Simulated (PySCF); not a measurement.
NICS in rings of unrelated molecules.

Definitions: NICS(0) = −σiso at the ring centroid; NICS(1) = −σiso and NICS(1)zz = −σzz at ±1 Å along the ring normal z. Level: GIAO PBE0/pcSseg-1 (PySCF, non-relativistic, gas phase) on the GFN2-xTB geometries, one conformer each. Atom numbers follow the mapped SMILES.

Question: Order these rings by mean NICS(1)zz, lowest (most negative) first (ppm).
A. ring C5–C6–C8 in `[CH3:1][C@@H:2]([CH2:3][F:4])[C@H:5]1[C@H:6]([F:7])[C@@H:8]1[F:9]`
B. ring C2–C3–C7–C8 in `[CH3:1][C@H:2]1[C@@H:3]([C:4](=[O:5])[Cl:6])[CH2:7][C@@H:8]1[F:9]`
C. ring C4–C5–C6–C7–C9–C10 in `[CH3:1][NH:2][NH:3][c:4]1[cH:5][cH:6][c:7]([F:8])[cH:9][cH:10]1`
D. ring C1–C2–O3–C4–N5 in `[cH:1]1[cH:2][o:3][cH:4][n:5]1`
E. ring C5–C6–C7–C8–C9 in `[O:1]=[S:2](=[O:3])([Cl:4])[C:5]1=[CH:6][CH2:7][CH2:8][CH2:9]1`
F. ring C2–C3–C4–C5–N6–C7 in `[F:1][c:2]1[cH:3][cH:4][cH:5][n:6][cH:7]1`

Answer: D (-29.8), F (-28.8), C (-25.0), A (-15.1), E (-1.3), B (2.6).

| SMILES | ring | NICS(0) | NICS(1) | NICS(1)zz | HOMA | rms pucker (Å) | ring atoms with four or more neighbours |
| --- | --- | --- | --- | --- | --- | --- | --- |
| c1cocn1 | 5-membered ring with N and O; formal bonds all aromatic | -12.3 | -10.9 | -29.8 | 0.52 | 0.00 | 0 |
| Fc1cccnc1 | 6-membered ring with N; formal bonds all aromatic | -9.1 | -11.4 | -28.8 | 0.99 | 0.00 | 0 |
| CNNc1ccc(F)cc1 | 6-membered carbocycle; formal bonds all aromatic | -10.0 | -10.6 | -25.0 | 0.99 | 0.00 | 0 |
| C[C@@H](CF)[C@H]1[C@H](F)[C@@H]1F | 3-membered carbocycle; formal bonds all single | -31.7 | -7.3 | -15.1 | – | 0.00 | 3 |
| O=S(=O)(Cl)C1=CCCC1 | 5-membered carbocycle; formal bonds 1 double, 4 single | -3.4 | -2.8 | -1.3 | – | 0.07 | 3 |
| C[C@H]1[C@@H](C(=O)Cl)C[C@@H]1F | 4-membered carbocycle; formal bonds all single | -2.2 | -1.6 | 2.6 | – | 0.07 | 4 |

NICS(0) gives another order. The isotropic NICS(1) gives another order. HOMA uses Krygowski's 1993 parameters; it is left out where a ring has a four-coordinate atom, a triple bond, no multiple bond or a kind of bond without parameters. NICS(1) and NICS(1)zz are means over the two faces.

Timing: 6 timed runs behind this (PBE0/pcSseg-1 NMR shielding; inputs of 8 to 19 atoms) took 8.8 s to 1.8 min of wall time each (median 50 s), on one thread of Arm Neoverse N1 (where recorded). Some hosts were shared, so the times are rough.
